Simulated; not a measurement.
Basis sets compared for RhPh(CO)4 (C10H5O4Rh). The state is a singlet with charge 0. Geometry r2SCAN-D4/def2-SVP. The program on 4 threads of Intel Xeon 6975P-C on a shared host; times are rough, and most runs start from earlier orbitals.

```xyz
20

Rh   -1.0799   -1.3201   -0.8343
C     0.1452    0.1500    0.0957
C     0.1643    1.4683   -0.3904
C     0.9447    2.4513    0.2299
C     1.7100    2.1409    1.3559
C     1.6790    0.8397    1.8621
C     0.9002   -0.1456    1.2430
H    -0.4402    1.7517   -1.2566
H     0.9445    3.4687   -0.1736
H     2.3181    2.9096    1.8412
H     2.2611    0.5807    2.7522
H     0.8851   -1.1471    1.6805
C    -2.3465   -2.5786   -1.6069
O    -3.1170   -3.3011   -2.0452
C     0.1789   -2.6843   -0.2429
O     0.9500   -3.4690    0.0782
C    -0.5315   -0.5514   -2.5378
O    -0.1541   -0.1021   -3.5223
C    -2.3529   -0.4930    0.3675
O    -3.0588    0.0316    1.1038
```

In the def2 sets Rh takes a core potential; there is no spin–orbit coupling. The restricted singlet is unstable towards broken spin symmetry in Hartree–Fock (as tested in another run); at PBE-D4/def2-SVP, PBE-D4/def2-TZVP, PBE0-D4/def2-SVP, PBE0-D4/def2-TZVP this wasn't settled.

Binding counts from free atoms (Rh quartet, C triplet, H doublet, O triplet) in the same basis, without a counterpoise term.

```csv
level,functions,energy (Eh),HOMO (eV),LUMO (eV),binding per atom (eV),wall time
PBE-D4/def2-SVP,252,-794.3762,-5.94,-2.10,5.77,4.2 s
PBE0-D4/def2-SVP,252,-794.3073,-6.94,-1.06,5.51,8.5 s
```

(1) Estimate the rows for PBE-D4/def2-TZVP, PBE0-D4/def2-TZVP.

Answers

(1) 
```json
{"level": "PBE-D4/def2-TZVP", "functions": "504", "energy (Eh)": "-795.1780", "HOMO (eV)": "-6.04", "LUMO (eV)": "-2.25", "binding per atom (eV)": "5.69", "wall time": "9.5 s"}
{"level": "PBE0-D4/def2-TZVP", "functions": "504", "energy (Eh)": "-795.1067", "HOMO (eV)": "-6.99", "LUMO (eV)": "-1.17", "binding per atom (eV)": "5.43", "wall time": "25 s"}
```
